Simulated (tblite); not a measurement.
Species: C6H11GeNS.
Numbering: `[CH3:1][CH2:2][GeH2:3][S:4][C@@H:5]1[CH2:6][C@@H:7]1[C:8]#[N:9]` (hydrogens: H10, H11, H12 on C1; H13, H14 on C2; H15, H16 on Ge3; H17 on C5; H18, H19 on C6; H20 on C7)

Computed with GFN2-xTB (tblite), gas phase: L-BFGS steps from a force-field or distance-geometry start until the largest atomic force falls under 0.01 eV/Å.

Step 35: E = -721.1152 eV
```
atom  x, y, z in Å  |  force x, y, z in eV/Å
C1      3.0772   -0.5302   -0.9440   -0.019  -0.006   0.000
C2      1.6384   -0.5897   -0.4518   -0.030   0.016   0.030
Ge3     1.1982    0.8764    0.8213    0.024  -0.011  -0.030
S4     -0.8979    0.8151    1.5527   -0.007   0.023  -0.010
C5     -1.7264    0.9597   -0.0437   -0.013   0.021   0.014
C6     -3.1599    0.5649   -0.1267    0.024  -0.020  -0.012
C7     -2.1154   -0.2842   -0.8126   -0.062  -0.033   0.000
C8     -1.7966   -1.5592   -0.2779    0.033  -0.009  -0.036
N9     -1.5085   -2.5882    0.1316    0.007  -0.020   0.025
H10     3.2669   -1.3385   -1.6470    0.011  -0.018  -0.014
H11     3.2744    0.4148   -1.4468    0.003   0.009   0.013
H12     3.7741   -0.6263   -0.1146   -0.004   0.009   0.009
H13     0.9555   -0.5216   -1.3023    0.008  -0.040   0.002
H14     1.4430   -1.5442    0.0403   -0.005  -0.002  -0.029
H15     1.3976    2.2224    0.1388   -0.004   0.013   0.012
H16     2.0606    0.8801    2.0545    0.005   0.005   0.017
H17    -1.3851    1.8090   -0.6213   -0.010   0.025  -0.006
H18    -3.6150    0.1601    0.7661    0.012   0.021  -0.026
H19    -3.8270    1.1408   -0.7526    0.014  -0.007   0.047
H20    -2.0590   -0.2506   -1.8962    0.013   0.024  -0.007
```

Step 36: E = -721.1158 eV
```
atom  x, y, z in Å  |  force x, y, z in eV/Å
C1      3.0776   -0.5332   -0.9437   -0.004  -0.001  -0.005
C2      1.6395   -0.5912   -0.4497   -0.017   0.007   0.022
Ge3     1.1984    0.8757    0.8218    0.028  -0.012  -0.036
S4     -0.8990    0.8174    1.5475   -0.014   0.027   0.001
C5     -1.7311    0.9630   -0.0469   -0.008   0.009   0.006
C6     -3.1634    0.5628   -0.1249    0.021  -0.015  -0.017
C7     -2.1196   -0.2821   -0.8160   -0.027  -0.029   0.015
C8     -1.7903   -1.5542   -0.2796    0.020  -0.002  -0.055
N9     -1.4940   -2.5800    0.1323    0.008  -0.019   0.024
H10     3.2653   -1.3404   -1.6484    0.008  -0.022  -0.013
H11     3.2771    0.4116   -1.4454   -0.005   0.021   0.005
H12     3.7771   -0.6307   -0.1170   -0.007   0.002   0.023
H13     0.9572   -0.5237   -1.3007    0.003  -0.044   0.009
H14     1.4461   -1.5458    0.0432   -0.015   0.005  -0.032
H15     1.4040    2.2215    0.1419   -0.005   0.017   0.005
H16     2.0563    0.8793    2.0576    0.007   0.001   0.023
H17    -1.3928    1.8133   -0.6252   -0.018   0.020   0.004
H18    -3.6151    0.1566    0.7688    0.019   0.018  -0.023
H19    -3.8342    1.1368   -0.7477    0.002   0.004   0.035
H20    -2.0644   -0.2460   -1.8999    0.004   0.013   0.010
```

Task: Estimate the geometry and energy of step 37. (The exact step hangs on the optimiser's Hessian estimate; all steps are aligned on step 36, rigid shifts and turns removed.)

Result: E = -721.1162 eV, largest force 0.055 eV/Å
```
atom  x, y, z in Å  |  force x, y, z in eV/Å
C1      3.0778   -0.5355   -0.9435    0.010   0.003  -0.008
C2      1.6401   -0.5921   -0.4478    0.002  -0.008   0.002
Ge3     1.1991    0.8751    0.8217    0.021  -0.005  -0.025
S4     -0.8999    0.8195    1.5435   -0.012   0.029   0.008
C5     -1.7346    0.9655   -0.0493    0.002  -0.006  -0.006
C6     -3.1655    0.5611   -0.1239    0.009  -0.006  -0.014
C7     -2.1232   -0.2810   -0.8186    0.015  -0.016   0.017
C8     -1.7852   -1.5509   -0.2819    0.006  -0.002  -0.055
N9     -1.4834   -2.5737    0.1333    0.011  -0.015   0.018
H10     3.2642   -1.3422   -1.6496    0.003  -0.016  -0.006
H11     3.2788    0.4096   -1.4441   -0.011   0.023  -0.001
H12     3.7790   -0.6338   -0.1183   -0.012  -0.004   0.027
H13     0.9585   -0.5262   -1.2994   -0.005  -0.040   0.010
H14     1.4480   -1.5470    0.0448   -0.021   0.005  -0.024
H15     1.4086    2.2211    0.1444   -0.005   0.020  -0.001
H16     2.0534    0.8787    2.0601    0.005  -0.002   0.022
H17    -1.3986    1.8167   -0.6281   -0.025   0.012   0.010
H18    -3.6147    0.1543    0.7704    0.019   0.008  -0.007
H19    -3.8395    1.1339   -0.7432   -0.010   0.016   0.016
H20    -2.0682   -0.2423   -1.9026   -0.004   0.004   0.018
```

The energy changes by -0.0004 eV. The first-order estimate −F·Δx gives -0.0006 eV and the mean of the old and new forces, exact on a quadratic surface, -0.0004 eV. The step makes an angle of 79° with the force vector and moves no atom by more than 0.012 Å.

What follows is the cost of the whole relaxation. Time: 2.3 s of wall time. Hardware: an Arm Neoverse N1 with one thread, on a shared host.
